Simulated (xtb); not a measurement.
Input for xtb:
```
$ xtb mol.xyz --gfn 2 --uhf 1 --ohess --json

# file mol.xyz
15

C     -2.71619382    -0.23922739    -0.19628036
O     -1.71539726     0.65853627     0.21840802
C     -0.41327180     0.28001990     0.10394132
C      0.53555447     1.22374249     0.53624467
C      1.84761222     0.89309559     0.44236858
C      2.33454345    -0.28859707    -0.04028834
C      1.38981155    -1.21596845    -0.46553379
C      0.03451983    -0.93768379    -0.39531439
H     -3.66172997     0.26925835    -0.01436561
H     -2.68795508    -1.16808676     0.38276678
H     -2.63033428    -0.47227146    -1.26267211
H      0.18687774     2.16797733     0.92332803
H      3.38939188    -0.50524518    -0.09496425
H      1.71856499    -2.16835611    -0.85676246
H     -0.66709266    -1.68385402    -0.73542069
```

Problem. What does this run give for the zero-point energy, total energy at the end of the optimisation, dipole moment, harmonic frequencies (imaginary ones negative)?

Solution. 
zero-point energy: 72.6 kcal/mol
total energy at the end of the optimisation: -22.5044 Eh
dipole moment: 2.37 D
harmonic frequencies (imaginary ones negative): 86, 191, 244, 248, 378, 420, 479, 522, 579, 614, 745, 776, 834, 846, 892, 950, 1058, 1078, 1103, 1121, 1151, 1175, 1201, 1243, 1288, 1400, 1412, 1447, 1471, 1484, 1520, 1612, 2930, 2944, 3027, 3062, 3090, 3092, 3095 cm⁻¹
